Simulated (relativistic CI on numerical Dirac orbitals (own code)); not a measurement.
# Radial parameters of Ra⁷⁰⁺

Calculated at this level of theory: Dirac-Coulomb-Breit CI, KLI orbitals optimised for each configuration, model QED, unscaled Slater integrals (own radial code, finite nucleus).

Slater integrals F^k, G^k are unscaled and averaged over j, outside the closed core [Ne]; ζ comes from projecting the Hamiltonian with its Breit term on Σ l·s of the shell.

- 3s²3p⁵3d: ζ(3p) = 4.3456e+06, F^2(3p,3d) = 661320, G^1(3p,3d) = 690220, G^3(3p,3d) = 464170, ζ(3d) = 563690 cm⁻¹; <r>(3p) = 0.1481, <r^2>(3p) = 0.02553, <r>(3d) = 0.1329, <r^2>(3d) = 0.02041 (bohr units).
- 3s3p⁶3d: G^2(3s,3d) = 547950, ζ(3d) = 565720 cm⁻¹; <r>(3s) = 0.1483, <r^2>(3s) = 0.02524, <r>(3d) = 0.133, <r^2>(3d) = 0.02042 (bohr units).
- 3s²3p⁵4s: ζ(3p) = 4.3765e+06, G^1(3p,4s) = 91971 cm⁻¹; <r>(3p) = 0.1476, <r^2>(3p) = 0.02536, <r>(4s) = 0.2801, <r^2>(4s) = 0.08862 (bohr units).

Averages of the first 10 configurations, taken without configuration mixing, which lowers the lowest level and can move excited configurations by several eV; other configurations of the list can lie among them:

```csv
Configuration,Parity,States,Average energy above the lowest level (eV)
3s²3p⁶,even,1,0.6
3s²3p⁵3d,odd,60,695.1
3s3p⁶3d,even,20,1522.9
3s²3p⁵4s,odd,12,3848.3
3s²3p⁵4p,even,36,4169.1
3s²3p⁵4d,odd,60,4455.8
3s²3p⁵4f,even,84,4617.7
3s3p⁶4s,even,4,4680.1
3p⁶3d²,even,45,3060.1
3p⁵3d³,odd,720,3751.2
```

Cost: the run behind this took 4.4 s (wall time) on one thread of Intel Xeon Platinum 8259CL (Skylake/Cascade Lake). The host was shared with other jobs, which can slow a run.
